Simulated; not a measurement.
Task: These are the eigenvalues of the occupied orbitals of an atom or ion with whole-number occupations (hartree). All-electron calculation, scalar-relativistic Kohn-Sham, LB94 model potential, spin-polarised, spherical densities, finite nucleus; Fermi nuclear charge, rms radius of each element as measured or else 0.836 A^(1/3) + 0.57 fm. Program: a radial shooting solver on a logarithmic mesh with Libxc functionals.

orbital  eigenvalue
1s        -3944.386
2s        -729.3517
2p        -613.1129
3s        -182.5129
3p        -149.9484
3d        -120.1128
4s        -45.71541
4p        -35.10317
4d        -23.86900
4f        -11.77404
5s        -10.20473
5p         -6.96662
5d         -3.46112
6s         -1.95939
6p         -1.17456
7s         -0.47224

Which element is it, and in what charge state? The configuration may be excited. Open shells, if any, are filled with parallel spins first.

Result: Z = 89, actinium, charge +1: Ac+ in [Rn] 7s2. The list shows which subshells hold electrons but not how many an open one holds; the 1s level, -3944.4 hartree, gives Z - s = 88.8 by -(Z - s)^2/2, which with screening and relativity narrows Z to a few neighbours, and the depths of the outer levels then fix element, charge and occupations together.

Time and hardware: the calculation behind this took 11 s on one thread (processor not recorded).
